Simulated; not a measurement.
The numbers below are computed, except where a source is named.
Task: Coherent X-ray form factor from a spherical all-electron density. Level of theory: Dirac Kohn-Sham, PBE, spin-unpolarised, spherical densities, point nucleus (a radial shooting solver on a logarithmic mesh with Libxc functionals).

| sin(theta)/lambda (1/angstrom) | f0 (electrons) |
|---|---|
| 0.05 | 102.211 |
| 0.1 | 99.954 |
| 0.15 | 96.527 |
| 0.2 | 92.317 |
| 0.25 | 87.705 |
| 0.3 | 83.001 |
| 0.4 | 74.078 |
| 0.5 | 66.339 |
| 0.6 | 59.854 |
| 0.8 | 49.918 |
| 1 | 42.801 |
| 1.25 | 36.316 |
| 1.5 | 31.318 |
| 2 | 23.485 |

The species is in the configuration that NIST lists as its ground one. Which atom or ion scatters so?

Result: The hassium ion Hs5+, [Rn] 5f14 6d3. Extrapolating in s^2 from the first two rows gives f0(0) = 103.0, near the electron count 103; among species with that count, the fall with angle is slower the higher Z, and the table is that of Z = 108; from so few rows the species is fixed only to a neighbour or two.

The calculation behind this took 0.21 s (wall time) on one thread (processor not recorded).
